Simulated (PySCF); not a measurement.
Isomers of C8H7N, one GFN2-xTB conformer each. Single-point energies are computed at PBE0/pcSseg-1 (PySCF, gas phase, no added dispersion term), electronic only.

```csv
SMILES,GFN2-xTB relative energy (kcal/mol)
C#Cc1ncccc1C,20.9
CC#Cc1cccnc1,16.9
Cc1ccccc1C#N,0.0
```

Task: What does PBE0/pcSseg-1 give for the same structures?

Result: 
| SMILES | PBE0/pcSseg-1 E (Eh) | PBE0/pcSseg-1 (kcal/mol) | GFN2-xTB (kcal/mol) | point group |
| --- | --- | --- | --- | --- |
| Cc1ccccc1C#N | -363.32812 | 0.0 | 0.0 | Cs |
| CC#Cc1cccnc1 | -363.27259 | 34.8 | 16.9 | – |
| C#Cc1ncccc1C | -363.26401 | 40.2 | 20.9 | Cs |

Both levels put the same isomer lowest; measured from each level's own lowest isomer, the values differ by up to 19.3 kcal/mol (C#Cc1ncccc1C: 20.9 against 40.2). As drawn, the lowest has a C≡N group, which the highest lacks; the highest has a C≡C bond, which the lowest lacks.

Task: Which frontier levels, dipoles and rotational constants go with these structures?

Result: 
```csv
SMILES,"HOMO (eV, PBE0/pcSseg-1)",LUMO (eV),dipole (D),"A, B, C (MHz)"
Cc1ccccc1C#N,-7.63,-1.52,4.27,"2927, 1527, 1010"
CC#Cc1cccnc1,-6.86,-1.12,2.69,"5727, 843.1, 738.3"
C#Cc1ncccc1C,-7.08,-1.32,2.58,"2968, 1556, 1028"
```

Cost: 3 timed runs behind this (PBE0/pcSseg-1 NMR shielding; inputs of 16 atoms) needed 25 to 41 s of wall time each, on one thread of Arm Neoverse N1 or Arm Neoverse V2 (where recorded). Some hosts were shared, so the times are rough.
